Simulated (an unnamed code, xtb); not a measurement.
## Two structures of C2H5AlF2O

We compare a, a singlet given by its coordinates, with b, a singlet given by its coordinates. Both are isolated molecules in the gas phase, relaxed with PBE0-D4/def2-SVP.

a (Å):

```xyz
11

C     1.0851   -0.3995   -2.4751
C     0.2584    0.0050   -1.2721
Al   -0.9496   -1.5439   -1.5322
F    -0.7913   -2.9192   -0.5993
F    -2.4445   -1.3542   -2.2506
O     0.3873   -1.6129   -2.9358
H     0.7394   -2.0751   -3.7056
H     2.1238   -0.6783   -2.2414
H     1.0746    0.3267   -3.3020
H    -0.2144    0.9890   -1.3937
H     0.8355   -0.0048   -0.3374
```

Close contacts (Å): C1–C2 1.51, C1–O6 1.47, C2–Al3 1.98, Al3–F4 1.67, Al3–F5 1.67, Al3–O6 1.94, C1–H8 1.10, C1–H9 1.10, C2–H10 1.10, C2–H11 1.10, O6–H7 0.96.

b (Å):

```csv
atom,x (Å),y (Å),z (Å)
C,0.4836,0.2479,-0.4030
C,-0.2442,-0.8586,-0.4043
Al,-1.2310,1.6520,1.7613
F,-1.4048,3.2256,1.1846
F,-2.4242,0.5657,1.2936
O,0.1028,1.3644,0.3356
H,0.1821,2.2026,-0.1470
H,1.4412,0.3776,-0.9137
H,0.1218,-1.7343,-0.9417
H,-1.2019,-0.8999,0.1219
H,-0.5293,1.4211,3.1497
```

Close contacts (Å): C1–C2 1.32, C1–O6 1.39, Al3–F4 1.68, Al3–F5 1.68, Al3–O6 1.97, C1–H8 1.09, C2–H9 1.09, C2–H10 1.09, Al3–H11 1.57, O6–H7 0.97.

Runs give these differences E(b) − E(a): GFN2-xTB −1.1 kcal/mol; HF/STO-3G +49.9 kcal/mol (at GFN2-xTB geometries); r2SCAN-D4/def2-SVP +24.7 kcal/mol (at GFN2-xTB geometries).

Question: Estimate which is lower in electronic energy at CCSD(T)/def2-SVP + ΔMP2/def2-TZVPP, and by roughly how much.

Answer: The CCSD(T)/def2-SVP + ΔMP2/def2-TZVPP calculation puts structure a lower, by 21.5 kcal/mol.

Level by level:

```tsv
level	geometry	E(b) − E(a) (kcal/mol)	departure from the last row (kcal/mol)	job, with rough time for the two
GFN2-xTB	GFN2-xTB	−1.1	−22.6	optimisation
HF/STO-3G	GFN2-xTB	+49.9	+28.4	single point, 0.72 s
r2SCAN-D4/def2-SVP	GFN2-xTB	+24.7	+3.2	single point, 4.4 s
PBE0-D4/def2-SVP	PBE0-D4/def2-SVP	+24.0	+2.5	optimisation, 75 s
HF/def2-SVP	PBE0-D4/def2-SVP	+18.1	−3.4	part of the CCSD(T) run
MP2/def2-SVP	PBE0-D4/def2-SVP	+21.7	+0.2	part of the CCSD(T) run
CCSD(T)/def2-SVP	PBE0-D4/def2-SVP	+18.8	−2.7	single point
CCSD(T)/def2-SVP + ΔMP2/def2-TZVPP	PBE0-D4/def2-SVP	+21.5		single point, 47 s
```

GFN2-xTB puts the two in the other order. The largest departure from CCSD(T)/def2-SVP + ΔMP2/def2-TZVPP is that of HF/STO-3G, 28.4 kcal/mol. The last row adds to CCSD(T) the change of the MP2 difference between the two basis sets, here +2.7 kcal/mol.

With thermal terms from frequencies at re-optimised GFN2-xTB minima (ideal gas, soft modes damped towards free rotors, one conformer each, 298.15 K, 1 atm): the zero-point term adds −3.2 kcal/mol; ΔH is +18.9 and ΔG +17.5 kcal/mol.

The correlated steps freeze 10 core orbitals. Run with the unnamed code, xtb 6.7.1; the last row on 2 threads of Intel(R) Xeon(R) Platinum 8259CL CPU @ 2.50GHz (Skylake/Cascade Lake) on a shared host.
